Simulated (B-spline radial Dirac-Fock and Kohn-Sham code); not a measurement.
**Bh⁷⁺: L3-M23M23 lines in intermediate coupling**

System: the Bh⁷⁺ ion, configuration 1s2 2s2 2p6 3s2 3p6 3d10 4s2 4p6 4d10 4f14 5s2 5p6 5d10 5f14 6s2 6p6 (predicted ground configuration).

Input of the calculation (task.json; shells as n, l, electrons):

```json
{"items": [{
  "Z": 107,
  "q": 7,
  "cfg": [[1, 0, 2], [2, 0, 2], [2, 1, 6], [3, 0, 2], [3, 1, 6], [3, 2, 10], [4, 0, 2], [4, 1, 6], [4, 2, 10], [4, 3, 14], [5, 0, 2], [5, 1, 6], [5, 2, 10], [5, 3, 14], [6, 0, 2], [6, 1, 6]],
  "A": 270,
  "rrms": 5.9733,
  "do": ["binding", "quiet", "double"]
}]}
```

Run with: `python xray_run.py task.json out`

The computed values come from a radial finite-basis atomic code: Dirac-Fock energy differences between relaxed states, corrected for Breit and QED terms. The two-hole levels come from diagonalising the Coulomb interaction among the jj configurations; intensities are independent-particle Coulomb rates. Kinetic energies are from the vacuum level. No correlation.

| kinetic energy (eV) | J | leading jj holes (weight) | leading LS term (weight) | intensity (%) |
| --- | --- | --- | --- | --- |
| 7159.3 | 0 | M2M2 (1.00) | ³P0 (0.66) | 0.2 |
| 9178.0 | 2 | M2M3 (1.00) | ¹D2 (0.67) | 35.1 |
| 9192.1 | 1 | M2M3 (1.00) | ³P1 (1.00) | 15.2 |
| 11162.2 | 0 | M3M3 (1.00) | ¹S0 (0.66) | 11.8 |
| 11191.8 | 2 | M3M3 (1.00) | ³P2 (0.67) | 37.8 |

The strongest line, by its leading LS label ³P2, lies at 11191.8 eV. The mean weight of the leading component is 1.00 in jj and 0.73 in LS coupling, so jj labels describe these levels better.
